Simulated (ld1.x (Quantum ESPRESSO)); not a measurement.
# Au: TM pseudisation with LDA (PZ), non-relativistic reference atom.

```
Element                 : gold (Au)
Generator               : ld1.x (Quantum ESPRESSO) 7.5
Type                    : norm-conserving Troullier–Martins (Kleinman–Bylander form)
Functional              : LDA (PZ)
Relativity              : non-relativistic
Frozen core             : [Xe] 4f14
Valence charge          : 11
Reference configuration : 5d9 6s2 6p0
Partial waves           : 6s (bound): rc 2.20 bohr; 5d (bound): rc 1.50 bohr; 6p (bound, empty): rc 3.50 bohr
Local potential         : the p channel
Core correction         : none
```

All-electron outer shells of the reference configuration (LDA (PZ), non-relativistic, ld1.x):

| shell | level (eV) | outermost node (bohr) | outermost maximum (bohr) |
| --- | --- | --- | --- |
| 5s | -88.47 | 0.53 | 0.93 |
| 5p | -58.10 | 0.54 | 0.99 |
| 5d | -11.23 | 0.56 | 1.20 |
| 6s | -5.51 | 1.23 | 2.57 |
| 6p | -1.51 | 1.37 | 3.42 |

(1) Estimate the cutoffs (Ry, on a coarse ladder) from which the occupation-weighted sum of valence levels, in a spherical-Bessel basis at the reference potential, stays within 10 and 1 mRy of its value at 400 Ry.

(2) What does a ghost test show?

(3) Which valence shell sets the plane-wave cutoff?

(4) Tests: 5d10 6s1 6p0; 5d10 6s0 6p0; 5d9 6s0 6p0; 5d10 6s0.5 6p0; 5d8 6s0 6p0; 5d10 6s0 6p1; 5d9 6s1 6p1. Which has the largest error in its energy relative to the reference configuration, and how large is it?

Answers

(1) 45 Ry and 80 Ry.

(2) No extra level below or beside the all-electron valence levels (s, d, p, f tested). The logarithmic derivative shows an extra or strongly shifted pseudo pole above the reference energy (s near 1.52 Ry).

(3) 5d: its level needs 45 Ry to come within 1 mRy, against 18 Ry for 6s.

(4) 5d8 6s0 6p0, with -173 meV (all-electron minus pseudo) on +60.03 eV.

The run behind this took 2.7 s on one thread (processor not recorded).
